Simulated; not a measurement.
Values are calculated unless marked as measured or tabulated.
The mercury ion Hg4+, configuration [Xe] 4f14 5d7 5f1 (not the ground configuration).

Code: a radial shooting solver on a logarithmic mesh with Libxc functionals. Model: scalar-relativistic Kohn-Sham, BLYP, spin-polarised, spherical densities, finite nucleus; open shells are filled with parallel spins first (spin-orbit coupling, left out, can overturn this in heavy ions); Fermi nuclear charge, rms radius 5.4648 fm.

Energy parts (eV):
total: -533707.65
kinetic: 598787.08
electron-nucleus: -1324905.48
Hartree: 202459.13
exchange-correlation: -10048.38

Orbitals (lengths in bohr, moments of r in powers of bohr; r(max) is where P^2 peaks; r(90%) holds 90 % of the orbital's charge):
orbital,occ.,eigenvalue (eV),r(max),<r^2>,r(90%)
1s up,1,-83202.44,0.01023,0.0003809,0.0304
1s down,1,-83202.44,0.01023,0.0003809,0.0304
2s up,1,-14795.98,0.05915,0.005797,0.109
2s down,1,-14795.69,0.05915,0.005797,0.109
2p up,3,-12772.12,0.04906,0.004897,0.103
2p down,3,-12771.88,0.04906,0.004897,0.103
3s up,1,-3555.414,0.1668,0.03735,0.265
3s down,1,-3555.283,0.1668,0.03734,0.265
3p up,3,-2970.391,0.1663,0.03848,0.272
3p down,3,-2970.247,0.1664,0.03847,0.272
3d up,5,-2353.594,0.1355,0.03187,0.256
3d down,5,-2353.368,0.1355,0.03187,0.256
4s up,1,-826.8416,0.3757,0.1799,0.572
4s down,1,-826.5358,0.3757,0.1799,0.572
4p up,3,-634.9220,0.3957,0.2057,0.617
4p down,3,-634.6367,0.3957,0.2056,0.617
4d up,5,-406.8938,0.4026,0.2327,0.669
4d down,5,-406.5664,0.4027,0.2325,0.669
4f up,7,-154.0424,0.3663,0.2801,0.771
4f down,7,-153.6004,0.3662,0.2784,0.768
5s up,1,-175.8265,0.8262,0.8977,1.27
5s down,1,-173.9465,0.8239,0.8917,1.27
5p up,3,-123.4344,0.9235,1.172,1.47
5p down,3,-121.1583,0.9202,1.166,1.47
5d up,5,-63.3539,1.122,1.963,1.95
5d down,2,-60.8398,1.118,1.984,1.96
5f up,1,-21.1930,2.297,8.645,4.18
6s up,0,-49.6856,1.895,4.715,2.91
6s down,0,-48.0918,1.913,4.838,2.95
6p up,0,-37.4369,2.249,6.667,3.47
6p down,0,-36.2750,2.280,6.836,3.51

The highest occupied level is 5f up at -21.193 eV. The configuration is held as typed, so some empty levels lie below it. Spin moment in Bohr magnetons: 4. Summed over all electrons, <r^2> = 39.73 bohr^2, which gives a Langevin (diamagnetic) susceptibility term of -31.5 x 10^-6 cm^3/mol.

The calculation behind this needed 0.32 s on one thread of Intel Xeon Platinum 8488C. The host was shared with other jobs.
